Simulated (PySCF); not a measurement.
Cost against size for one kind of job: GIAO PBE0/pcSseg-1 NMR shielding, non-relativistic, gas phase in PySCF 2.14.0, density-fitted response routines; work: shieldings, charges and field gradients. Hardware: one thread of an Arm Neoverse V2, no GPU, on a shared host. Other jobs ran on the host; a repeat could differ by tens of per cent or more.

```csv
species (SMILES),atoms,electrons,basis functions,SCF cycles,wall time
C#CBNBP,12,50,139,14,11 s
CCCC(F)F,14,50,142,12,12 s
CO[Si@@H]([SiH3])P,14,66,151,12,?
[AsH2]BC1CCC1,16,72,176,11,25 s
CS/C=[CH]/[Ga]([Cl])[Cl],12,104,189,12,32 s
C=N[Si@H]([SiH3])OC(=O)[SiH3],17,86,202,15,?
C=CO[SiH2]OCC(F)(F)F,17,88,212,14,?
```

Question: Estimate the withheld figures.

Answer: `CO[Si@@H]([SiH3])P`: 16 s; `C=N[Si@H]([SiH3])OC(=O)[SiH3]`: 33 s; `C=CO[SiH2]OCC(F)(F)F`: 40 s.

Question: Which species took longest, and how many times the shortest run?

Answer: `C=CO[SiH2]OCC(F)(F)F`, at 40 s: about 3.6 times the shortest (11 s).
